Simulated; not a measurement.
Values are calculated unless marked as measured or tabulated.
Charge is removed step by step from the 5f down level of Es+, starting from [Rn] 5f(up 7, down 4) 7s1. Code: a radial shooting solver on a logarithmic mesh with Libxc functionals. Model: scalar-relativistic Kohn-Sham, PBEsol, spin-polarised, spherical densities, finite nucleus; open shells are filled with parallel spins first (spin-orbit coupling, left out, can overturn this in heavy ions); Fermi nuclear charge, rms radius 5.85 fm (estimated from 0.836 A^(1/3) + 0.57 fm).

removed (e),E - E(0) (eV),eigenvalue (eV),E minus straight line (eV)
0,0.000,-10.325,0.000
0.125,1.394,-11.886,-0.720
0.25,2.985,-13.483,-1.242
0.375,4.778,-15.114,-1.563
0.5,6.776,-16.776,-1.677
0.625,8.985,-18.469,-1.582
0.75,11.408,-20.192,-1.273
0.875,14.047,-21.941,-0.747
1,16.907,-23.718,0.000

Removing the whole electron costs 16.907 eV by Delta-SCF, against 10.325 eV from minus the eigenvalue at the starting occupation. Slater's transition state (half an electron removed) gives 16.776 eV. Integrating minus the eigenvalue over the occupation (Janak's theorem) gives 16.858 eV. In this scalar-relativistic scheme the density is built from large components alone, so the theorem holds only approximately. The mean slope of the eigenvalue, de/dn, is 13.4 eV per electron.

Cost: 9 timed runs behind this took 0.3 to 0.41 s of wall time each (median 0.39 s), on one thread (processor not recorded).
